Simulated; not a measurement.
Two structures of CH13ClSi4, singlet, reached by relaxing down either side of one saddle point (PBE0-D4/def2-TZVP). Energies are electronic, without zero-point energy. Basis: def2-TZVPP and def2-QZVPP; cores frozen in the correlated methods. Extrapolation: Hartree–Fock as exp(−7.88 √X), correlation as X^−2.97. First:

```xyz
19
angstrom
Si 0.0400 -0.3647 -0.3486
Si 1.8045 -0.3103 1.1855
Si 0.0185 1.6928 -1.4821
Si -1.9390 -0.7566 0.8550
C 0.3176 -1.7674 -1.5858
H 0.0794 2.0380 2.1978
Cl -1.0122 2.6712 1.9562
H 3.1147 -0.0665 0.5213
H 1.9003 -1.5716 1.9710
H 1.6002 0.7999 2.1669
H -1.3614 2.2194 -1.6524
H 0.8411 2.7131 -0.7801
H 0.6096 1.4791 -2.8344
H -2.3228 -2.1838 0.6558
H -1.7458 -0.5348 2.3125
H -3.0580 0.0997 0.3806
H 0.3625 -2.7313 -1.0746
H -0.4994 -1.8055 -2.3098
H 1.2502 -1.6209 -2.1346
```

Second:

Si1  (-0.806, 0.248, -0.411)
Si2  (3.087, -0.305, 2.279)
Si3  (-0.950, 1.827, -2.134)
Si4  (-2.911, -0.611, 0.150)
C5  (0.411, -1.112, -0.818)
H6  (2.711, 0.811, 3.182)
Cl7  (-0.117, 1.269, 1.271)
H8  (3.241, 0.199, 0.892)
H9  (2.040, -1.357, 2.314)
H10  (4.377, -0.890, 2.729)
H11  (-1.885, 2.917, -1.751)
H12  (0.392, 2.406, -2.412)
H13  (-1.456, 1.173, -3.373)
H14  (-3.481, -1.343, -1.016)
H15  (-2.791, -1.553, 1.295)
H16  (-3.833, 0.495, 0.519)
H17  (0.501, -1.813, 0.015)
H18  (0.071, -1.663, -1.700)
H19  (1.399, -0.697, -1.029)
(Å)

(1) Which bonds change from the first to the second?

(2) Give the saddle point's structure and its height above each. (An estimate is asked for; the value comes from the calculation.)

No T1 diagnostic of these runs exceeds 0.014.

Results:

(1) CH₁₂Si₄ ([CH3][Si]([SiH3])([SiH3])[SiH3]) + HCl → CH₉ClSi₃ ([CH3][Si]([SiH3])([SiH3])[Cl]) + SiH₄; bonds formed: Si1–Cl7, Si2–H6; bonds broken: Si1–Si2, H6–Cl7.

(2) Computed: 139.5 kJ/mol above the first and 227.2 kJ/mol above the second (CCSD(T) at an estimated basis limit (MP2 extrapolated from triple and quadruple zeta, plus CCSD(T) − MP2 in triple zeta)).
Si1  (-0.254, -0.054, -0.266)
Si2  (1.858, -0.183, 1.359)
Si3  (-0.171, 1.873, -1.575)
Si4  (-2.208, -0.664, 0.849)
C5  (0.568, -1.529, -1.118)
H6  (0.466, 0.679, 1.112)
Cl7  (-0.769, 2.068, 1.521)
H8  (2.856, -0.029, 0.278)
H9  (1.641, -1.599, 1.729)
H10  (2.189, 0.649, 2.536)
H11  (-1.474, 2.573, -1.528)
H12  (0.951, 2.729, -1.122)
H13  (0.106, 1.461, -2.986)
H14  (-2.658, -1.982, 0.304)
H15  (-1.917, -0.845, 2.292)
H16  (-3.265, 0.342, 0.605)
H17  (0.636, -2.420, -0.493)
H18  (-0.104, -1.766, -1.953)
H19  (1.548, -1.306, -1.545)
(Å)

Labels in which every atom is bracketed show which atoms are joined, not bond orders.

For scale, one of the runs: CCSD(T)/def2-TZVPP, 423 basis functions, launched by `dft run in.yaml --threads 4 --pin off --events-out ev --progress --plain --max-ram 66560MiB --backend cuda --devices 0, --max-vram 37GiB`. Hardware: 4 CPU threads of an AMD EPYC 7R13 and a share of one NVIDIA H100, shared host. Wall time 22 s; peak host memory 0.96 GiB.
